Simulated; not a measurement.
Consider the formal exchange of groups at the Se–C bond: `BC/N=C/[SeH]` + `[F][InH][F]` → `[F][In]([F])[SeH]` + `BCN=C`.

Calculated with an electronic-structure code (gas phase, PBE0-D4/def2-TZVP geometries, no zero-point term in ΔE). CCSD(T)/CBS is the MP2 limit (def2-TZVPP, def2-QZVPP) plus CCSD(T) − MP2 in def2-TZVPP, frozen cores. DFT in def2-TZVPP. B3LYP here is the variant with VWN-RPA as its local correlation; programs differ in this. def2 core potentials past Kr. For In, Se outer-core shells are correlated without core-valence functions, which leaves a few kJ/mol of doubt a bond. Scalar relativity is left out up to krypton. Each species was taken in one conformer, which may not be the lowest.

```
             level  ΔE (kcal/mol)  difference from CCSD(T)/CBS
            PBE-D4          -27.1                          4.0
           ωB97M-V          -29.3                          1.8
            B2PLYP          -29.8                          1.3
            r2SCAN          -28.5                          2.6
              PBE0          -29.3                          1.8
             B3LYP          -29.6                          1.5
     HF/def2-TZVPP          -33.9                         -2.8
SCS-MP2/def2-TZVPP          -29.6                          1.5
   CCSD/def2-TZVPP          -30.1                          1.0
     HF/def2-QZVPP          -33.8                         -2.7
       CCSD(T)/CBS          -31.1                            0
```

Largest T1 diagnostic among the species: 0.017.

In def2-TZVPP, CCSD(T) changes the Hartree–Fock value by +4.4 kcal/mol (the triples alone add +0.7 kcal/mol) and MP2 changes it by +4.4 kcal/mol. From PBE to PBE0 (25 % exact exchange), in def2-TZVPP and without D4, ΔE moves by −1.7 kcal/mol.

CCSD(T)/CBS has its own doubt, a few kJ/mol and more with outer-core shells, so smaller differences from it don't rank the levels.

Wall-clock times of runs on species here (4 to 11 atoms): PBE-D4/def2-TZVPP single point (4 runs), 2.1 to 2.9 s each on 2 to 4 threads; wB97M-V/def2-TZVPP single point (4 runs), 9 to 14 s each on 2 to 4 threads; MP2/def2-QZVPP single point (3 runs), 8 to 32 s each on 2 to 4 threads; PBE0-D4/def2-TZVP vibrational analysis (3 runs), 33 s to 2.1 min each on 2 threads. They ran on AMD EPYC 7R13 or Arm Neoverse V1 (where recorded). Some hosts were shared, so the times are rough. The program was a development build.
